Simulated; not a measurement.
Reactions of CH5FOSi2 (`O[Si]1(F)C[SiH2]1`).

Program: an electronic-structure code. Geometries: PBE0-D4/def2-TZVP. ΔE: electronic, gas phase. CCSD(T)/CBS adds triple-zeta CCSD(T) − MP2 to the extrapolated MP2 energy (def2 sets, frozen cores). This one scheme is used for every species, atoms too. Functionals use def2-TZVPP. B3LYP here is the variant with VWN-RPA as its local correlation; programs differ in this. Open shells (•) are unrestricted, without spin–orbit coupling. Spin–orbit coupling would lower the free atoms: a little for C, F, O, Si. Each species was taken in one conformer, which may not be the lowest. Close contacts that the SMILES don't draw, and that count in the energies: H···Si 1.64 Å in `F[Si]1([SiH3])C[SiH2]1`.

| reaction | CCSD(T)/CBS(def2) (kJ/mol) |
| --- | --- |
| `O[Si]1(F)C[SiH2]1` → `F[SiH]1C[SiH2]O1` | -215 |
| `O[Si]1(F)C[SiH2]1` + SiH₄ → `F[Si]1([SiH3])C[SiH2]1` + H₂O | ? |
| `O[Si]1(F)C[SiH2]1` + NH₃ → `N[Si]1(O)C[SiH2]1` + H–F | 76 |
| `O[Si]1(F)C[SiH2]1` → `F[C@H]1O[Si@H]1[SiH3]` | 301 |
| `O[Si]1(F)C[SiH2]1` + H₂S → `O[Si]1(S)C[SiH2]1` + H–F | ? |
| `O[Si]1(F)C[SiH2]1` → `F[Si@@H]1O[C@H]1[SiH3]` | 95 |
| `O[Si]1(F)C[SiH2]1` → `OC1(F)[SiH2][SiH2]1` | 417 |
| `O[Si]1(F)C[SiH2]1` → `O=C[SiH](F)[SiH3]` | 144 |
| `O[Si]1(F)C[SiH2]1` → C• + F• + 5 H• + O• + 2 Si• | ? |
| `O[Si]1(F)C[SiH2]1` + HCl → `F[Si]1(Cl)C[SiH2]1` + H₂O | -2 |

(1) Fill in the missing values. (An estimate is asked.)

Largest T1 diagnostic: 0.016, for `F[C@H]1O[Si@H]1[SiH3]`.

Results:

(1) The calculation gave: `O[Si]1(F)C[SiH2]1` + SiH₄ → `F[Si]1([SiH3])C[SiH2]1` + H₂O: +113.5 kJ/mol; `O[Si]1(F)C[SiH2]1` + H₂S → `O[Si]1(S)C[SiH2]1` + H–F: +65.8 kJ/mol; `O[Si]1(F)C[SiH2]1` → C• + F• + 5 H• + O• + 2 Si•: +3691.9 kJ/mol.

Wall times of runs on species here (2 to 12 atoms): PBE0-D4/def2-TZVPP single point (16 runs), 0.15 to 12 s each; PBE0-D4/def2-TZVP vibrational analysis (10 runs), 0.8 s to 4.6 min each; PBE0-D4/def2-TZVP relaxation (16 runs), 0.6 s to 3 min each; CCSD(T)/def2-TZVPP single point (16 runs), 0.25 s to 3.2 min each. They ran on 2 to 4 threads of various AMD EPYC, Arm Neoverse and Intel Xeon processors (where recorded). Some hosts were shared, so the times are rough. The program was a development build.
